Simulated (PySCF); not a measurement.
**Frontier levels across methods**

C3H8N2Si.
Atom-mapped SMILES: `[H]/[N:6]=[CH:5]\[SiH2:4]/[CH:3]=[N:2]/[CH3:1]` (hydrogens: H7, H8, H9 on C1; H10 on C3; H11, H12 on Si4; H13 on C5; H14 on N6)

Geometry (PBE0-D3(BJ)/def2-SVP, Å), atoms numbered from 1 in this order:
```
atom  x, y, z in Å
C1    -2.7415    0.2208    0.1340
N2    -1.4302   -0.1002   -0.3525
C3    -0.5470    0.8112   -0.4051
Si4    1.1990    0.3730   -0.9781
C5     2.2913    0.1031    0.5572
N6     3.3381    0.7532    0.8760
H7    -3.4855   -0.0288   -0.6401
H8    -2.9729   -0.4216    0.9992
H9    -2.8658    1.2823    0.4280
H10   -0.7796    1.8504   -0.0720
H11    1.8075    1.5093   -1.7412
H12    1.1491   -0.8618   -1.8114
H13    1.9774   -0.6952    1.2591
H14    3.5497    1.4701    0.1696
```

Basis pcSseg-1 throughout (PySCF), one geometry. One conformer (not necessarily the lowest) at the PBE0-D3(BJ)/def2-SVP geometry, without solvent, vibrations or thermal averaging.

**Question.** How do the orbital energies, the gap and the dipole change with the method?

**Answer.** 
```tsv
method	kind	HOMO (eV)	LUMO (eV)	gap (eV)	μ (D)	SCF cycles
BLYP	GGA	-5.52	-2.18	3.34	2.33	16
OPBE	GGA	-5.63	-2.25	3.38	2.31	16
PBE	GGA	-5.63	-2.34	3.29	2.35	15
B97-D	GGA	-5.67	-2.25	3.42	2.36	16
LDA	LDA	-5.71	-2.57	3.14	2.48	15
BP86	GGA	-5.76	-2.44	3.31	2.39	15
KT2	GGA	-5.81	-2.31	3.50	2.30	16
KT3	GGA	-5.83	-2.27	3.56	2.23	16
B97-2	global hybrid	-6.82	-1.39	5.43	2.50	13
B3LYP	global hybrid	-6.83	-1.53	5.30	2.49	13
PBE0	global hybrid	-7.06	-1.33	5.74	2.54	13
mPW1PW91	global hybrid	-7.11	-1.34	5.77	2.55	13
BHandHLYP	global hybrid	-8.42	-0.15	8.27	2.65	12
CAM-B3LYP	range-separated hybrid	-8.44	-0.11	8.33	2.60	13
wB97X-D	range-separated hybrid	-8.96	0.49	9.44	2.62	14
LC-wPBE	range-separated hybrid	-9.78	1.02	10.80	2.68	13
HF	Hartree–Fock	-10.56	2.61	13.17	2.81	12
```

The HOMO spans 5.04 eV, from BLYP down to HF, and the gap runs from 3.14 eV (LDA) to 13.17 eV (HF). Over the methods BLYP (0 %), OPBE (0 %), PBE (0 %), B97-D (0 %), LDA (0 %), BP86 (0 %), KT2 (0 %), KT3 (0 %), B97-2 (21 %), B3LYP (20 %), PBE0 (25 %), mPW1PW91 (25 %), BHandHLYP (50 %), HF (100 %), a straight line through the gap against the share of exact exchange rises by 0.98 eV for each 10 % (correlation coefficient 0.999). The dipole ranges from 2.23 D (KT3) to 2.81 D (HF). This basis has no diffuse functions.

Time and hardware: 17 timed runs behind this (inputs of 14 atoms) took 5.3 to 20 s of wall time each (median 15 s), on one thread of Arm Neoverse V2. Of these: HF/pcSseg-1 NMR shielding, 5.3 s; mPW1PW91/pcSseg-1 NMR shielding, 11 s; LDA/pcSseg-1 NMR shielding, 13 s; OPBE/pcSseg-1 NMR shielding, 16 s; KT3/pcSseg-1 NMR shielding, 16 s; LC-wPBE/pcSseg-1 NMR shielding, 20 s. This isn't a like-for-like benchmark. The hosts were shared with other jobs, which can slow a run.
